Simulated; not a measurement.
Species: Lv. Configuration: [Rn] 5f14 6d10 7s2 7p3 7d1 (a chosen configuration; the ground configuration is not known).

Calculated with a radial shooting solver on a logarithmic mesh with Libxc functionals: Dirac Kohn-Sham, PBE, spin-unpolarised, spherical densities, point nucleus; open shells fill j = l - 1/2 first.

Energy parts (eV):
total: -1429017.58
kinetic: 2220517.08
electron-nucleus: -4128279.58
Hartree: 499497.88
exchange-correlation: -20752.95

Orbitals (lengths in bohr, moments of r in powers of bohr; <r^-3> diverges for s and p1/2):
| orbital | occ. | eigenvalue (eV) | <r^-3> |
|---|---|---|---|
| 1s1/2 | 2 | -213586.7 | - |
| 2s1/2 | 2 | -44244.86 | - |
| 2p1/2 | 2 | -42840.41 | - |
| 2p3/2 | 4 | -29389.88 | 85050 |
| 3s1/2 | 2 | -11949.18 | - |
| 3p1/2 | 2 | -11342.41 | - |
| 3p3/2 | 4 | -8064.317 | 23540 |
| 3d3/2 | 4 | -7255.226 | 4275 |
| 3d5/2 | 6 | -6729.337 | 2749 |
| 4s1/2 | 2 | -3483.128 | - |
| 4p1/2 | 2 | -3199.112 | - |
| 4p3/2 | 4 | -2253.639 | 7022 |
| 4d3/2 | 4 | -1856.749 | 1256 |
| 4d5/2 | 6 | -1712.436 | 776.3 |
| 4f5/2 | 6 | -1193.122 | 213.6 |
| 4f7/2 | 8 | -1150.169 | 191.9 |
| 5s1/2 | 2 | -944.7945 | - |
| 5p1/2 | 2 | -818.9304 | - |
| 5p3/2 | 4 | -541.2015 | 2058 |
| 5d3/2 | 4 | -371.1292 | 337.0 |
| 5d5/2 | 6 | -333.4039 | 203.8 |
| 6s1/2 | 2 | -194.1622 | - |
| 6p1/2 | 2 | -147.2493 | - |
| 5f5/2 | 6 | -130.3885 | 43.70 |
| 5f7/2 | 8 | -121.8785 | 38.62 |
| 6p3/2 | 4 | -83.8313 | 440.9 |
| 6d3/2 | 4 | -31.5730 | 51.26 |
| 6d5/2 | 6 | -26.0398 | 29.17 |
| 7s1/2 | 2 | -24.2033 | - |
| 7p1/2 | 2 | -13.1473 | - |
| 7p3/2 | 1 | -6.2584 | 40.41 |
| 7d3/2 | 1 | -0.6894 | 0.4918 |
| 7d5/2 | 0 | -0.6385 | 0.2645 |

The highest occupied level is 7d3/2 at -0.689 eV. The density falls to 0.001 e/bohr^3 at r = 4.59 bohr. Summed over all electrons, <r^2> = 167.0 bohr^2, which gives a Langevin (diamagnetic) susceptibility term of -132 x 10^-6 cm^3/mol.

Timing: the calculation behind this needed 0.38 s on one thread (processor not recorded).
